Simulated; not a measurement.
Calculated with an electronic-structure code (gas phase, PBE0-D4/def2-TZVP geometries, no zero-point term in ΔE). CCSD(T)/CBS adds triple-zeta CCSD(T) − MP2 to the extrapolated MP2 energy (def2 sets, frozen cores). This one scheme is used for every species. DFT in def2-TZVPP. B3LYP here is the variant with VWN-RPA as its local correlation; programs differ in this. def2 core potentials past Kr. For Sb outer-core shells are correlated without core-valence functions, which leaves a few kJ/mol of doubt a bond. One conformer a species, not always the lowest.

Consider the ligand exchange at the Sb–C bond: `CB[CH2][SbH2]` + `N[SiH](O)F` → `N[SiH](F)[O][SbH2]` + `CBC`.

`CB[CH2][SbH2]`:

Cartesian coordinates in Å:
```
C 0.611 0.694 -1.249
B -0.376 -0.346 -0.620
C -1.238 -0.049 0.615
Sb 0.164 -0.808 2.128
H 1.586 0.261 -1.489
H 0.185 1.000 -2.215
H 0.761 1.599 -0.655
H -0.480 -1.434 -1.126
H -1.389 0.996 0.892
H -2.145 -0.633 0.765
H 1.266 0.484 1.933
H 1.055 -1.764 1.019
```

`N[SiH](O)F`:

```xyz
8

N    -0.088   -1.167   -0.193
Si   -0.300    0.476    0.184
O     1.137    1.236    0.273
F    -1.217    1.037   -0.996
H    -0.811   -1.680   -0.670
H     0.485   -1.768    0.376
H    -0.977    0.816    1.448
H     1.772    1.050   -0.422
```

`N[SiH](F)[O][SbH2]`:

Z-matrix (Å, degrees):
```
Si
F 1 1.597
O 1 1.615 2 112.4
N 1 1.707 2 104.0 3 118.4
Sb 1 3.205 2 102.8 3 30.1
H 1 1.476 2 106.5 3 -117.0
H 4 1.007 1 120.1 2 31.4
H 4 1.007 1 120.8 2 178.1
H 5 1.714 1 115.9 2 -115.2
H 5 1.718 1 93.5 2 152.7
```

`CBC`:

```xyz
10

C     0.613   -1.132   -0.502
B    -0.419   -0.267    0.281
C    -0.369    1.289    0.337
H     0.101   -1.435   -1.429
H     0.871   -2.069   -0.001
H     1.524   -0.608   -0.801
H    -1.302   -0.831    0.875
H    -1.354    1.762    0.338
H     0.268    1.758   -0.417
H     0.067    1.533    1.319
```

| level | ΔE (kcal/mol) |
| --- | --- |
| r2SCAN-D4 | -1.2 |
| PBE | -0.1 |
| r2SCAN | -1.3 |
| B3LYP | -3.4 |
| MP2/def2-TZVPP | 2.5 |
| SCS-MP2/def2-QZVPP | -0.7 |
| HF/CBS(def2) | -6.9 |
| MP2/CBS(def2) | 1.9 |

Task: What does CCSD(T)/CBS give? (Estimate.)

Result: Computed: +0.3 kcal/mol. The listed levels differ from it by -1.5, -0.4, -1.6, -3.7, 2.2, -1.0, -7.2, 1.6 kcal/mol.

Largest T1 diagnostic among the species: 0.013.

In def2-TZVPP, CCSD(T) changes the Hartree–Fock value by +6.9 kcal/mol (the triples alone add +0.9 kcal/mol) and MP2 changes it by +8.5 kcal/mol.

CCSD(T)/CBS has its own doubt, a few kJ/mol and more with outer-core shells, so smaller differences from it don't rank the levels.

Wall-clock times of runs on species here (8 to 12 atoms): PBE0-D4/def2-TZVPP single point (4 runs), 2.2 to 3.9 s each on 2 to 4 threads; r2SCAN-D4/def2-TZVPP single point (4 runs), 3 to 7 s each on 2 to 4 threads; CCSD(T)/def2-QZVPP single point, 13 s on one NVIDIA H100 GPU, with 2 threads; PBE0-D4/def2-TZVP relaxation (4 runs), 31 to 73 s each on 2 to 4 threads; CCSD(T)/def2-TZVPP single point (4 runs), 3.2 s to 5.7 min each on 2 to 4 threads, plus one NVIDIA H100 GPU for one of the runs; PBE0-D4/def2-TZVP vibrational analysis (3 runs), 80 s to 3.2 min each on 2 to 4 threads. They ran on various AMD EPYC, Arm Neoverse and Intel Xeon processors (where recorded). Some hosts and some GPUs were shared, so the times are rough. The program was a development build.
